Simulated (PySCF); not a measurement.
Match each property card to its molecule.

Structures:
1. `CS[SiH3]`
2. `O=C=[N][GeH]([N]=C=O)[N]=C=O`
3. `C(=C)C[SiH2][O][GeH3]`
4. `CS[C@H]1CCC12CC2`

Card P (geometry PBE0-D3(BJ)/def2-SVP):
- Rotational constants A, B, C: 0.858, 0.761, 0.515 GHz
- Static isotropic polarisability (PBE0/def2-SVPD): 87.9 au
- 13C chemical shifts (computed TMS as zero) by class (GIAO B3LYP/pcSseg-1 (pcSseg-2 on Ge)): 124.9 (3 C) ppm
- Strongest line among the 15 lowest singlet transitions (TDDFT PBE0/def2-SVPD): S12 at 7.76 eV (160 nm, f = 0.090)
- HOMO energy (PBE0/def2-SVPD): -9.07 eV
- Isotropic shieldings of nuclei other than C and H, by class (GIAO B3LYP/pcSseg-1 (pcSseg-2 on Ge)): 213 (3 N), 187 (3 O), 1461 (1 Ge) ppm
- Vertical ionisation energy (ΔSCF PBE0/def2-SVPD): 10.76 eV

Card Q (geometry PBE0-D3(BJ)/def2-SVP):
* Rotational constants A, B, C: 4.266, 0.668, 0.609 GHz
* Static isotropic polarisability (wB97X-D/def2-SVPD): 97.8 au
* Isotropic shieldings of nuclei other than C and H, by class (GIAO HF/pcSseg-1): 359 (1 O), 410 (1 Si), 1592 (1 Ge) ppm
* Dipole moment (wB97X-D/def2-SVPD): 0.90 D
* HOMO energy (wB97X-D/def2-SVPD): -8.89 eV

Card R (geometry PBE0-D3(BJ)/def2-SVP):
* Rotational constants A, B, C: 2.924, 1.253, 1.001 GHz
* Static isotropic polarisability (wB97X-D/def2-SVPD): 100.0 au
* Lowest singlet excitation (TDDFT wB97X-D/def2-SVPD): 5.60 eV (221 nm, f = 0.001)
* HOMO energy (wB97X-D/def2-SVPD): -8.08 eV
* Strongest line among the 6 lowest singlet transitions (TDDFT wB97X-D/def2-SVPD): S2 at 6.39 eV (194 nm, f = 0.032)

Card S (geometry PBE0-D3(BJ)/def2-SVP):
* Rotational constants A, B, C: 13.869, 4.223, 3.439 GHz
* Static isotropic polarisability (PBE0/def2-SVPD): 63.6 au
* Dipole moment (PBE0/def2-SVPD): 1.49 D
* Lowest singlet excitation (TDDFT PBE0/def2-SVPD): 5.51 eV (225 nm, f = 0.007)
* Strongest line among the 10 lowest singlet transitions (TDDFT PBE0/def2-SVPD): S8 at 7.69 eV (161 nm, f = 0.116)

All species are isolated and taken at one optimised geometry, non-relativistic unless stated. Electronic properties by PySCF. NMR classes are plain means over equivalent atoms (diastereotopic ones count apart unless rotation or inversion swaps them), as if these changed places fast.

Problem. Which card belongs to which structure?

Solution. P = 2, Q = 3, R = 4, S = 1. What ties each card to its structure:
- 1 (card S), CH6SSi, monoisotopic mass 78.0 u, 3 heavy atoms: an asymmetric top with C = 3.439 GHz, the highest such constant on the cards; polarisability 63.6 au for 42 electrons; dipole 1.49 D.
- 2 (card P), C3HGeN3O3, monoisotopic mass 200.9 u, 10 heavy atoms: 3 C in 1 class; an asymmetric top with C = 0.515 GHz, the lowest such constant on the cards; polarisability 87.9 au for 96 electrons.
- 3 (card Q), C3H10GeOSi, monoisotopic mass 164.0 u, 6 heavy atoms: an asymmetric top with C = 0.609 GHz; polarisability 97.8 au for 82 electrons; dipole 0.90 D.
- 4 (card R), C7H12S, monoisotopic mass 128.1 u, 8 heavy atoms: an asymmetric top with C = 1.001 GHz; polarisability 100.0 au for 70 electrons.

Wall-clock times: HF/pcSseg-1 NMR shielding (16 atoms), 14 s; B3LYP/pcSseg-1 Ge:pcSseg-2 NMR shielding (11 atoms), 54 s; TDDFT wB97X-D/def2-SVPD (2 runs, 16 to 20 atoms), 1.7 min each; PBE0-D3(BJ)/def2-SVP geometry optimisation (4 runs, 9 to 20 atoms), 6.6 s to 5.6 min each; TDDFT PBE0/def2-SVPD (2 runs, 9 to 11 atoms), 9.5 s to 9.2 min each. They ran on one thread of Arm Neoverse V1 or Intel Xeon at 2.7 GHz (where recorded). This isn't a like-for-like benchmark. Some hosts were shared with other jobs.
